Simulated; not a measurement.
Spin states of CrO, started linear. Each multiplicity (1, 3, 5, 7) was relaxed separately from this start (or a copy with other small noise):

```xyz
2

Cr    -0.0095     0.0213    -0.9123
O      0.0095    -0.0213     0.9123
```

Charge 0. Energies are electronic, without zero-point terms. Only these multiplicities were tried. The multiplicity alone is fixed; the spatial state is the one that the search reached.

Results with B3LYP (VWN5)/def2-TZVP (unrestricted):

| state | ΔE (kcal/mol) | <S²> | point group | bonding | Hessian |
|---|---|---|---|---|---|
| broken-symmetry M_S = 0 state | 29.2 | 1.62 | C∞v | same bonds | minimum |
| triplet | 18.2 | 2.82 | C∞v | same bonds | minimum |
| quintet | 0.0 | 6.14 | C∞v | same bonds | minimum |
| septet | 33.1 | 12.01 | C∞v | same bonds | minimum |

- broken-symmetry M_S = 0 state: Distances (Å): Cr1–O2 1.563.
- triplet: Distances (Å): Cr1–O2 1.577.
- quintet: Bond lengths (Å): Cr1–O2 1.613.
- septet: Bonds (Å): Cr1–O2 1.898.

broken-symmetry M_S = 0 state: With <S²> = 1.62, this M_S = 0 solution mixes singlet and higher spin states and is not a pure singlet.
triplet: <S²> is 2.82 against 2.00 for a pure state, so the energy is that of a mixture of spin states.
quintet: <S²> is 6.14 against 6.00 for a pure state.
